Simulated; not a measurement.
Reaction (ligand exchange at the Si–C bond): `C[SiH2]C[SiH3]` + NH₃ → `N[SiH2]C[SiH3]` + CH₄

Program: an electronic-structure code. Geometries: PBE0-D4/def2-TZVP. ΔE: electronic, gas phase. CBS: MP2 limit from def2 TZ/QZ plus the TZ coupled-cluster correction, frozen cores. This one scheme is used for every species. DFT in def2-TZVPP. B3LYP here is the variant with VWN-RPA as its local correlation; programs differ in this. Each species was taken in one conformer, which may not be the lowest.

```csv
level,ΔE (kJ/mol),difference from CCSD(T)/CBS
PBE-D4,-46.9,5.2
PBE0-D4,-48.8,3.3
ωB97X-V,-52.9,-0.8
ωB97M-V,-53.0,-0.9
B2PLYP,-57.0,-4.9
PBE,-48.8,3.3
r2SCAN,-53.8,-1.7
PBE0,-50.5,1.6
B3LYP,-57.6,-5.5
HF/def2-TZVPP,-64.1,-12.0
SCS-MP2/def2-TZVPP,-56.1,-4.0
CCSD(T)/def2-TZVPP,-52.2,-0.1
HF/def2-QZVPP,-64.4,-12.3
SCS-MP2/def2-QZVPP,-56.1,-4.0
HF/CBS(def2),-64.5,-12.4
MP2/CBS(def2),-54.1,-2.0
CCSD(T)/CBS,-52.1,0
```

Largest T1 diagnostic among the species: 0.010.

In def2-TZVPP, CCSD(T) changes the Hartree–Fock value by +11.9 kJ/mol (the triples alone add +1.4 kJ/mol) and MP2 changes it by +9.9 kJ/mol.

CCSD(T)/CBS has its own doubt, a few kJ/mol and more with outer-core shells, so smaller differences from it don't rank the levels.

Wall times of runs on species here (4 to 14 atoms): PBE0-D4/def2-TZVPP single point (4 runs), 0.25 to 2.8 s each; CCSD(T)/def2-TZVPP single point (4 runs), 0.55 s to 1.8 min each. They ran on 2 to 4 threads of various AMD EPYC and Intel Xeon processors (where recorded). Some hosts were shared, and the program was a development build.
